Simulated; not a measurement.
Reactions of ClH$_{4}$InOSi, SMILES `[SiH3][O][InH][Cl]`.

Gas-phase electronic energies from the program, PBE0-D4/def2-TZVP geometries. CCSD(T)/CBS adds triple-zeta CCSD(T) − MP2 to the extrapolated MP2 energy (def2 sets, frozen cores). This one scheme is used for every species, atoms too. Functionals use def2-TZVPP. Open shells (•) are unrestricted, without spin–orbit coupling. Spin–orbit coupling would lower the free atoms: a little for Cl. def2 core potentials past Kr. Bonds to Br, Hf, I, In are less sure, by a few kJ/mol each and by 10 to 20 or more in all where they break to atoms, as the def2 sets lack core-valence functions. Scalar relativity is left out up to krypton. One conformer a species, not always the lowest. Close contacts that the SMILES don't draw, and that count in the energies: Br···Al 2.84 Å in `[NH2][AlH][CH2]Br`; Cl···Al 2.70 Å in `[NH2][AlH][CH2]Cl`.

```json
{"reaction": "`[SiH3][O][InH][Cl]` → Cl• + `[SiH3][O][InH]`•", "r2SCAN-D4 (eV)": "4.01", "MP2/CBS(def2) (eV)": "4.42", "CCSD(T)/CBS(def2) (eV)": "4.20"}
{"reaction": "`[SiH3][O][InH][Cl]` + H₂ → `[SiH3][O][InH2]` + HCl", "r2SCAN-D4 (eV)": "1.07", "MP2/CBS(def2) (eV)": "1.16", "CCSD(T)/CBS(def2) (eV)": "1.07"}
{"reaction": "`[SiH3][O][InH][Cl]` + `C=C([SiH3])CC` → `C=[C]([SiH3])[InH][Cl]` + `CCO[SiH3]`", "r2SCAN-D4 (eV)": "1.02", "MP2/CBS(def2) (eV)": "1.08", "CCSD(T)/CBS(def2) (eV)": "1.05"}
{"reaction": "`[SiH3][O][InH][Cl]` + `OC1(F)BN1` → `OC1(F)NB1[SiH3]` + `[OH][InH][Cl]`", "r2SCAN-D4 (eV)": "0.97", "MP2/CBS(def2) (eV)": "1.12", "CCSD(T)/CBS(def2) (eV)": "1.06"}
{"reaction": "`[SiH3][O][InH][Cl]` + `C=CC(O)Cl` → `C=[CH][InH][Cl]` + `OC(Cl)O[SiH3]`", "r2SCAN-D4 (eV)": "0.84", "MP2/CBS(def2) (eV)": "0.94", "CCSD(T)/CBS(def2) (eV)": "0.91"}
{"reaction": "`[SiH3][O][InH][Cl]` + `[F][Hf]([Cl])([Cl])[Cl]` → `[F][InH][Cl]` + `[SiH3][O][Hf]([Cl])([Cl])[Cl]`", "r2SCAN-D4 (eV)": "0.01", "MP2/CBS(def2) (eV)": "-0.02", "CCSD(T)/CBS(def2) (eV)": "-0.01"}
{"reaction": "`[SiH3][O][InH][Cl]` → `[OH][InH][Cl]` + `[SiH2]`", "r2SCAN-D4 (eV)": "3.65", "MP2/CBS(def2) (eV)": "3.72", "CCSD(T)/CBS(def2) (eV)": "3.50"}
{"reaction": "`[SiH3][O][InH][Cl]` + `C[SiH](O)I` → `[Cl][InH][I]` + `C[SiH](O)O[SiH3]`", "r2SCAN-D4 (eV)": "-1.34", "MP2/CBS(def2) (eV)": "-1.31", "CCSD(T)/CBS(def2) (eV)": "-1.33"}
{"reaction": "`[SiH3][O][InH][Cl]` + ethane → `C[CH2][InH][O][SiH3]` + HCl", "r2SCAN-D4 (eV)": "1.53", "MP2/CBS(def2) (eV)": "1.45", "CCSD(T)/CBS(def2) (eV)": "1.45"}
{"reaction": "`[SiH3][O][InH][Cl]` + `[NH2][AlH][CH2]Br` → `[SiH3][O][InH][Br]` + `[NH2][AlH][CH2]Cl`", "r2SCAN-D4 (eV)": "-0.02", "MP2/CBS(def2) (eV)": "-0.03", "CCSD(T)/CBS(def2) (eV)": "-0.03"}
```

Largest T1 diagnostic: 0.019, for `[SiH3][O][InH]`•.

Wall times of runs on species here (2 to 15 atoms): PBE0-D4/def2-TZVPP single point (26 runs), 0.05 to 6 s each on 2 to 4 threads, plus one NVIDIA H100 GPU for 2 of the runs; r2SCAN-D4/def2-TZVPP single point (26 runs), 0.2 to 7.5 s each on 2 to 4 threads, plus one NVIDIA H100 GPU for 2 of the runs; PBE0-D4/def2-TZVP relaxation (26 runs), 0.15 s to 2 min each on 2 to 4 threads, plus one NVIDIA H100 GPU for 2 of the runs; CCSD(T)/def2-TZVPP single point (26 runs), 0.1 s to 6 min each on 2 to 4 threads, plus one NVIDIA H100 GPU for 3 of the runs; PBE0-D4/def2-TZVP vibrational analysis (24 runs), 0.15 s to 3.6 min each on 2 to 4 threads, plus one NVIDIA H100 GPU for 2 of the runs. They ran on various AMD EPYC, Arm Neoverse and Intel Xeon processors (where recorded). Some hosts and some GPUs were shared with other jobs. The program was a development build.
